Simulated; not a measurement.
CH6Si2, SMILES `[SiH3][C][SiH3]` (charge 0, multiplicity 3).

Z-matrix (Å, degrees):
```
C
Si 1 1.8180
H 2 1.4885 1 110.19
H 2 1.4885 3 108.75 1 120.86
H 2 1.4885 3 108.75 4 118.28
Si 1 1.8180 5 148.97 2 179.81
H 6 1.4885 1 110.19 5 146.71
H 6 1.4885 7 108.75 1 120.86
H 6 1.4885 7 108.75 8 118.28
```
Charge 0, spin multiplicity 3.

Frozen-core energies in 6-31g from the program at a geometry from PBE0-D3(BJ)/def2-TZVP; the HF reference has <S^2> = 2.03 and the T1 diagnostic is 0.014.

```csv
level,energy (Ha)
HF,-618.99247
MP2,-619.14635
CCSD,-619.19460
```

Estimate the energies of CCSD(T), CCSDT and CCSDT(Q), and give each level's difference from CCSDT(Q).


```json
[
 {"level": "MP2", "energy (Ha)": "-619.14635", "difference from CCSDT(Q) (mHa)": "53.05"},
 {"level": "CCSD", "energy (Ha)": "-619.19460", "difference from CCSDT(Q) (mHa)": "4.81"},
 {"level": "CCSD(T)", "energy (Ha)": "-619.19818", "difference from CCSDT(Q) (mHa)": "1.23"},
 {"level": "CCSDT", "energy (Ha)": "-619.19921", "difference from CCSDT(Q) (mHa)": "0.20"},
 {"level": "CCSDT(Q)", "energy (Ha)": "-619.19941", "difference from CCSDT(Q) (mHa)": "0.00"}
]
```
